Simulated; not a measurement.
Someone meant to run B3LYP/STO-3G on CBr4, charge -1, doublet, at the geometry of the source list (a state made from the parent by changing its charge; the spin is typed, not shown lowest) (a gas-phase anion, which may not be bound at this level).

Input for the program:
Input:
```yaml
crystal:
  periodic: [false, false, false]
  atoms:
    - {symbol: Br, position_ang: [1.88530000, -0.43270000, -0.15840000]}
    - {symbol: C, position_ang: [-0.00000000, -0.00000000, -0.00000000]}
    - {symbol: Br, position_ang: [-0.08031000, 0.56421000, -0.11922000]}
    - {symbol: Br, position_ang: [-0.59920000, -0.37070000, 1.80840000]}
    - {symbol: Br, position_ang: [-1.01850000, -1.07720000, -1.25260000]}
basis:
  gaussian:
    orbitals: STO-3G
hamiltonian:
  xc: b3lyp
total_charge: -1
magnetization: {spin_polarized: true, initial_magnetization: 1}
```

The log (banner, timings and long lists left out):

```
Functional definition: B3LYP
810 factors; integrals over basis functions are off by at most 2.6e-5 eV
mean field evaluation 1: about -277804.4099 eV, gradient 3.0e1 eV
mean field evaluation 2: about -277783.4416 eV, gradient 5.0e1 eV
mean field evaluation 4: about -277813.3899 eV, gradient 2.3e0 eV
mean field evaluation 8: about -277813.4803 eV, gradient 4.7e-2 eV
mean field evaluation 16: about -277813.4804 eV, gradient 2.5e-4 eV
mean field evaluation 32: about -277813.4804 eV, gradient 1.2e-2 eV
mean field evaluation 64: about -277813.4804 eV, gradient 1.9e-5 eV
mean field -277813.48037778 eV, -10209.4570951432 hartree, gradient 6.2e-6 eV, S^2 0.753214; 3 other end points of the search recorded, 0 dependent functions left out
reference -277813.48052173 eV, -10209.4571004331 hartree; 74, 73 occupied and 3, 4 virtual orbitals, 810 factors
Total energy: -277813.48052173 eV, -10209.4571004331 hartree
```

Question: What went wrong, and how is it mended?

Answer: Two atoms were placed far too close. The run ends without an error, but with the wrong result: -10209.45710 Eh against -10221.44857 Eh for the correct input (11.99 Eh). Mend: move them back to a bonding distance.
```diff
-    - {symbol: Br, position_ang: [-0.08031000, 0.56421000, -0.11922000]}
+    - {symbol: Br, position_ang: [-0.26770000, 1.88070000, -0.39740000]}
```
